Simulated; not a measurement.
`FBCF` + H₂Se → `FB[SeH]` + `CF`  (ligand exchange at a B–C bond)

Isolated molecules relaxed with PBE0-D4/def2-TZVP; ΔE leaves out vibrations. CBS: MP2 limit from def2 TZ/QZ plus the TZ coupled-cluster correction, frozen cores. This one scheme is used for every species. DFT in def2-TZVPP. For Se outer-core shells are correlated without core-valence functions, which leaves a few kJ/mol of doubt a bond. Scalar relativity is left out up to krypton. One conformer a species, not always the lowest.

Problem. Is it downhill or uphill in electronic energy at CCSD(T)/CBS, and by how much? (Estimate.)

Solution. The program gave: Downhill: ΔE = -76.1 kJ/mol.

Problem. What do these levels give: r2SCAN-D4, BHLYP-D4, PBE-QIDH, PBE, r2SCAN, PBE0, LC-ωPBE, RPA@PBE/def2-TZVPP, CCSD/def2-SVP, HF/def2-TZVPP, HF/CBS(def2), CCSD/CBS(def2)? (An estimate is asked.)

Solution. The calculation gave: r2SCAN-D4 -75.1, BHLYP-D4 -70.4, PBE-QIDH -76.4, PBE -74.5, r2SCAN -75.1, PBE0 -73.5, LC-ωPBE -68.0, RPA@PBE/def2-TZVPP -75.4, CCSD/def2-SVP -67.8, HF/def2-TZVPP -67.4, HF/CBS(def2) -66.7, CCSD/CBS(def2) -73.6 kJ/mol.

Problem. What do rigid-rotor, harmonic-oscillator terms from PBE0-D4/def2-TZVP frequencies (298.15 K, 1 bar) make of the CCSD(T)/CBS value? (Estimate.)

Solution. The calculation gave: ΔZPE = +11.9 kJ/mol, ΔH = -65.7 kJ/mol, ΔS = -2 J/(mol·K), ΔG = -64.9 kJ/mol.

Largest T1 diagnostic among the species: 0.012.

At CCSD(T), def2-SVP lies +6.1 kJ/mol from the extrapolated value and def2-TZVPP +0.9 kJ/mol. Leaving LDA and LC-ωPBE aside and taking each functional with its dispersion term where it has one, the values, not all of them listed here, spread over 9.9 kJ/mol, from PBE-QIDH to CAM-B3LYP-D4. LDA lies +4.8 kJ/mol from PBE without D4. In def2-TZVPP, CCSD(T) changes the Hartree–Fock value by −7.8 kJ/mol (the triples alone add −2.5 kJ/mol) and MP2 changes it by −13.6 kJ/mol.

Wall-clock times of runs on species here (3 to 7 atoms): CCSD(T)/def2-SVP single point (4 runs), 0.25 to 1.7 s each; BHLYP-D4/def2-TZVPP single point (4 runs), 0.55 to 1.9 s each; CAM-B3LYP-D4/def2-TZVPP single point (4 runs), 0.65 to 2 s each; B3LYP-D4/def2-TZVPP single point (4 runs), 0.8 to 2.2 s each; PBE0-D4/def2-TZVP relaxation (4 runs), 3.7 to 16 s each; PBE0-D4/def2-TZVP vibrational analysis (4 runs), 4.5 to 57 s each. They ran on 2 threads of AMD EPYC 7R13 or Arm Neoverse V1 (where recorded). Some hosts were shared with other jobs. The program was a development build.
